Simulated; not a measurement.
Reactions of C₂H₉BSSi (`BC(C)[SiH2]S`).

Gas-phase electronic energies from the program, PBE0-D4/def2-TZVP geometries. CCSD(T)/CBS is the MP2 limit (def2-TZVPP, def2-QZVPP) plus CCSD(T) − MP2 in def2-TZVPP, frozen cores. This one scheme is used for every species. Functionals use def2-TZVPP. For Ga outer-core shells are correlated without core-valence functions, which leaves a few kJ/mol of doubt a bond. Scalar relativity is left out up to krypton. One conformer a species, not always the lowest. Close contacts that the SMILES don't draw, and that count in the energies: Cl···B 2.13 Å in `BC(C)Cl`.

```csv
reaction,ωB97M-V (kJ/mol),r2SCAN-D4 (kJ/mol),B2PLYP (kJ/mol),CCSD(T)/CBS(def2) (kJ/mol)
`BC(C)[SiH2]S` + `[SH][GaH2]` → `C[S][GaH2]` + `BC[SiH2]S`,6,4,1,4
`BC(C)[SiH2]S` + `O[SiH3]` → `BC(C)O[SiH3]` + `[SiH3]S`,101,105,96,104
`BC(C)[SiH2]S` + `OBF` → `BOBF` + `CC[SiH2]S`,-98,-94,-107,-99
`BC(C)[SiH2]S` + HCl → `BC(C)Cl` + `[SiH3]S`,54,50,48,56
`BC(C)[SiH2]S` + `C[O][Zn][OH]` → `C[O][Zn][O]C` + `BC[SiH2]S`,52,50,45,56
`BC(C)[SiH2]S` + `C=C(N)O` → `BOC(=C)N` + `CC[SiH2]S`,-107,-107,-118,-111
`BC(C)[SiH2]S` + `CNC` → `BN(C)C` + `CC[SiH2]S`,-146,-146,-154,-149
`BC(C)[SiH2]S` + `N[SiH]([SiH3])S` → `BN[SiH]([SiH3])S` + `CC[SiH2]S`,-130,-127,-135,-130
```

Largest T1 diagnostic: 0.017, for `C[O][Zn][OH]`.

Wall times of runs on species here (2 to 14 atoms): PBE0-D4/def2-TZVPP single point (20 runs), 0.2 to 6 s each; PBE0-D4/def2-TZVP vibrational analysis (17 runs), 1.5 s to 5 min each. They ran on 2 to 4 threads of various Arm Neoverse and Intel Xeon processors (where recorded). Some hosts were shared, so the times are rough. The program was a development build.
